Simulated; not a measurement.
All-electron atom: Bi2+ in [Xe] 4f14 5d9.5 6s2 6p1 7s0.5 (fractional occupations, a model configuration).

Calculated with a radial shooting solver on a logarithmic mesh with Libxc functionals: scalar-relativistic Kohn-Sham, PBE, spin-polarised, spherical densities, finite nucleus; open shells are filled with parallel spins first (spin-orbit coupling, left out, can overturn this in heavy ions); Fermi nuclear charge, rms radius 5.5211 fm.

Energy parts (eV):
total: -585664.44
kinetic: 663789.53
electron-nucleus: -1461713.56
Hartree: 222973.19
exchange-correlation: -10713.61

Orbitals (lengths in bohr, moments of r in powers of bohr; r(90%) holds 90 % of the orbital's charge):
1s up: occ. 1; eigenvalue (eV) -90640.29; <1/r> 103.2; r(90%) 0.0290; <r> 0.01580
1s down: occ. 1; eigenvalue (eV) -90640.27; <1/r> 103.2; r(90%) 0.0290; <r> 0.01580
2s up: occ. 1; eigenvalue (eV) -16306.07; <1/r> 24.25; r(90%) 0.103; <r> 0.06649
2s down: occ. 1; eigenvalue (eV) -16306.00; <1/r> 24.25; r(90%) 0.103; <r> 0.06649
2p up: occ. 3; eigenvalue (eV) -13957.93; <1/r> 21.22; r(90%) 0.0988; <r> 0.06054
2p down: occ. 3; eigenvalue (eV) -13957.87; <1/r> 21.22; r(90%) 0.0988; <r> 0.06054
3s up: occ. 1; eigenvalue (eV) -3953.640; <1/r> 8.988; r(90%) 0.252; <r> 0.1716
3s down: occ. 1; eigenvalue (eV) -3953.604; <1/r> 8.988; r(90%) 0.252; <r> 0.1716
3p up: occ. 3; eigenvalue (eV) -3282.374; <1/r> 8.110; r(90%) 0.260; <r> 0.1737
3p down: occ. 3; eigenvalue (eV) -3282.334; <1/r> 8.110; r(90%) 0.260; <r> 0.1737
3d up: occ. 5; eigenvalue (eV) -2606.603; <1/r> 7.603; r(90%) 0.244; <r> 0.1575
3d down: occ. 5; eigenvalue (eV) -2606.548; <1/r> 7.603; r(90%) 0.244; <r> 0.1575
4s up: occ. 1; eigenvalue (eV) -925.0819; <1/r> 3.877; r(90%) 0.540; <r> 0.3771
4s down: occ. 1; eigenvalue (eV) -925.0057; <1/r> 3.877; r(90%) 0.540; <r> 0.3771
4p up: occ. 3; eigenvalue (eV) -705.0180; <1/r> 3.480; r(90%) 0.583; <r> 0.4025
4p down: occ. 3; eigenvalue (eV) -704.9441; <1/r> 3.480; r(90%) 0.583; <r> 0.4025
4d up: occ. 5; eigenvalue (eV) -453.0076; <1/r> 3.131; r(90%) 0.628; <r> 0.4225
4d down: occ. 5; eigenvalue (eV) -452.9222; <1/r> 3.131; r(90%) 0.628; <r> 0.4224
4f up: occ. 7; eigenvalue (eV) -175.5238; <1/r> 2.745; r(90%) 0.698; <r> 0.4409
4f down: occ. 7; eigenvalue (eV) -175.4198; <1/r> 2.746; r(90%) 0.697; <r> 0.4408
5s up: occ. 1; eigenvalue (eV) -180.4102; <1/r> 1.646; r(90%) 1.18; <r> 0.8302
5s down: occ. 1; eigenvalue (eV) -180.0307; <1/r> 1.647; r(90%) 1.18; <r> 0.8299
5p up: occ. 3; eigenvalue (eV) -118.4721; <1/r> 1.413; r(90%) 1.36; <r> 0.9456
5p down: occ. 3; eigenvalue (eV) -118.0313; <1/r> 1.414; r(90%) 1.36; <r> 0.9448
5d up: occ. 5; eigenvalue (eV) -49.1455; <1/r> 1.079; r(90%) 1.81; <r> 1.213
5d down: occ. 4.5; eigenvalue (eV) -48.5655; <1/r> 1.083; r(90%) 1.80; <r> 1.209
6s up: occ. 1; eigenvalue (eV) -33.9442; <1/r> 0.6337; r(90%) 2.90; <r> 2.025
6s down: occ. 1; eigenvalue (eV) -32.9286; <1/r> 0.6366; r(90%) 2.90; <r> 2.019
6p up: occ. 1; eigenvalue (eV) -21.8032; <1/r> 0.4995; r(90%) 3.66; <r> 2.529
6p down: occ. 0; eigenvalue (eV) -20.7083; <1/r> 0.4999; r(90%) 3.67; <r> 2.529
6d up: occ. 0; eigenvalue (eV) -10.3988; <1/r> 0.3172; r(90%) 5.78; <r> 3.939
7s up: occ. 0.5; eigenvalue (eV) -11.3942; <1/r> 0.2768; r(90%) 6.48; <r> 4.591
7p up: occ. 0; eigenvalue (eV) -8.3489; <1/r> 0.2261; r(90%) 7.95; <r> 5.646

The highest occupied level is 7s up at -11.394 eV. The configuration is held as typed, so some empty levels lie below it. Summed over all electrons, <r^2> = 58.99 bohr^2, which gives a Langevin (diamagnetic) susceptibility term of -46.7 x 10^-6 cm^3/mol.

The run behind this took 0.42 s on one thread (processor not recorded).
